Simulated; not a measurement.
All-electron atom: Bh4+ in [Hg] 5f14 6p4 6d3 7s2 (not the ground configuration).

Calculated with a radial shooting solver on a logarithmic mesh with Libxc functionals: Dirac Kohn-Sham, HCTH/407, spin-unpolarised, spherical densities, finite nucleus; open shells are shared between the two j in proportion to 2j + 1; Fermi nuclear charge, rms radius 5.97 fm (estimated from 0.836 A^(1/3) + 0.57 fm).

Energy parts (Ry):
total: -83609.0444
kinetic: 113718.5867
electron-nucleus: -225937.2897
Hartree: 29925.7317
exchange-correlation: -1316.0731

Orbitals (lengths in bohr, moments of r in powers of bohr; <r^-3> diverges for s and p1/2; r(max) is where P^2 peaks):
orbital     occ.  eigenvalue (Ry)    r(max)  <r^-3>
1s1/2          2        -12440.40  0.005949       -
2s1/2          2        -2476.824   0.03780       -
2p1/2          2        -2408.275   0.02539       -
2p3/2          4        -1791.780   0.03651   62100
3s1/2          2        -657.7147    0.1081       -
3p1/2          2        -624.6624   0.09874       -
3p3/2          4        -477.1174    0.1204   16510
3d3/2          4        -425.1459   0.09135    2985
3d5/2          6        -398.4669   0.09680    2066
4s1/2          2        -185.3986    0.2393       -
4p1/2          2        -169.4968    0.2337       -
4p3/2          4        -128.1979    0.2739    4732
4d3/2          4        -103.2695    0.2599   830.0
4d5/2          6        -96.27365    0.2705   555.1
4f5/2          6        -63.41719    0.2226   148.6
4f7/2          8        -61.39725    0.2271   135.8
5s1/2          2        -48.45124    0.4800       -
5p1/2          2        -41.54199    0.4862       -
5p3/2          4        -30.16025    0.5636    1295
5d3/2          4        -20.05813    0.5875   201.0
5d5/2          6        -18.40404    0.6104   131.5
6s1/2          2        -10.97773    0.9722       -
6p1/2    1.33333         -8.63584     1.029       -
5f5/2          6         -6.76564    0.6775   23.80
5f7/2          8         -6.45472    0.6912   21.29
6p3/2    2.66667         -6.42048     1.220   240.6
6d3/2        1.2         -3.67574     1.468   25.72
6d5/2        1.8         -3.46769     1.538   16.49
7s1/2          2         -3.29032     2.116       -
7p1/2          0         -2.65502     2.349       -
7p3/2          0         -2.23225     2.772   48.43
7d3/2          0         -1.49979     3.624   5.636
7d5/2          0         -1.45283     3.725   3.836
6f5/2          0         -1.45084     2.656   1.158
6f7/2          0         -1.43588     2.710   1.071

The highest occupied level is 7s1/2 at -44.767 eV. Summed over all electrons, <r^2> = 52.54 bohr^2, which gives a Langevin (diamagnetic) susceptibility term of -41.6 x 10^-6 cm^3/mol.

Run time: the calculation behind this needed 4.3 s of wall time on one thread (processor not recorded).
